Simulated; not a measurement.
Reaction (hydrogenolysis of a B–C bond): `CB(C)CS` + H₂ → `CBC` + CH₃SH

Computed with an electronic-structure code on PBE0-D4/def2-TZVP structures; ΔE is electronic, products minus reactants. CCSD(T)/CBS adds triple-zeta CCSD(T) − MP2 to the extrapolated MP2 energy (def2 sets, frozen cores). This one scheme is used for every species. DFT in def2-TZVPP. B3LYP here is the variant with VWN-RPA as its local correlation; programs differ in this. Each species was taken in one conformer, which may not be the lowest. Close contacts that the SMILES don't draw, and that count in the energies: S···B 2.35 Å in `CB(C)CS`.

`CB(C)CS`:

Z-matrix (Å, degrees):
```
C
B 1 1.577
H 1 1.094 2 114.8
H 1 1.099 2 107.3 3 -118.2
H 1 1.093 2 113.1 3 125.4
C 2 1.575 1 120.5 3 -171.8
C 2 1.562 1 119.8 3 14.1
S 2 2.353 1 110.1 3 -42.1
H 6 1.099 2 107.6 1 -75.1
H 6 1.093 2 113.2 1 41.8
H 6 1.093 2 114.2 1 166.6
H 7 1.088 2 121.4 1 18.9
H 7 1.089 2 117.7 1 160.8
H 8 1.341 2 89.2 1 11.3
```

H₂:

```xyz
2

H    -0.365    0.047    0.062
H     0.365   -0.047   -0.062
```

`CBC`:

Cartesian coordinates in Å:
```
C -1.128 -0.611 0.513
B -0.248 0.494 -0.143
C 1.273 0.322 -0.431
H -1.697 -1.064 -0.314
H -1.885 -0.221 1.198
H -0.573 -1.420 0.995
H -0.771 1.537 -0.441
H 1.603 0.801 -1.356
H 1.637 -0.708 -0.395
H 1.788 0.869 0.375
```

CH₃SH:

```xyz
6

C     0.385   -0.277    0.129
S    -1.264    0.434    0.329
H     0.448   -0.895   -0.765
H     0.549   -0.910    1.001
H     1.154    0.495    0.111
H    -1.272    1.153   -0.804
```

| level | ΔE (kcal/mol) |
| --- | --- |
| B3LYP-D4 | -1.2 |
| B3LYP | -5.5 |
| MP2/def2-TZVPP | 2.4 |
| CCSD/def2-TZVPP | -2.2 |
| MP2/def2-QZVPP | 2.3 |
| HF/CBS(def2) | -12.2 |
| MP2/CBS(def2) | 2.3 |
| CCSD/CBS(def2) | -2.3 |

(1) What does CCSD(T)/CBS give? (Estimate.)

Largest T1 diagnostic among the species: 0.011.

## Answers

(1) The program gave: +0.1 kcal/mol. The listed levels differ from it by -1.3, -5.6, 2.3, -2.3, 2.2, -12.3, 2.2, -2.4 kcal/mol.

From PBE to PBE0 (25 % exact exchange), in def2-TZVPP and without D4, ΔE moves by −1.4 kcal/mol. In def2-TZVPP, CCSD(T) changes the Hartree–Fock value by +12.1 kcal/mol (the triples alone add +2.3 kcal/mol) and MP2 changes it by +14.4 kcal/mol.

CCSD(T)/CBS has its own doubt, a few kJ/mol and more with outer-core shells, so smaller differences from it don't rank the levels.

Wall-clock times of runs on species here (2 to 14 atoms): PBE0-D4/def2-TZVPP single point (4 runs), 0.05 to 3 s each; B3LYP-D4/def2-TZVPP single point (4 runs), 0.1 to 5 s each; CCSD(T)/def2-QZVPP single point (2 runs), 0.15 to 14 s each; PBE0-D4/def2-TZVP relaxation (4 runs), 0.15 to 31 s each; CCSD(T)/def2-TZVPP single point (4 runs), 0.1 s to 3.3 min each; MP2/def2-QZVPP single point (2 runs), 23 to 26 s each. They ran on 2 to 4 threads of Arm Neoverse V2 or Intel Xeon 6975P-C (where recorded). Some hosts were shared, so the times are rough. The program was a development build.
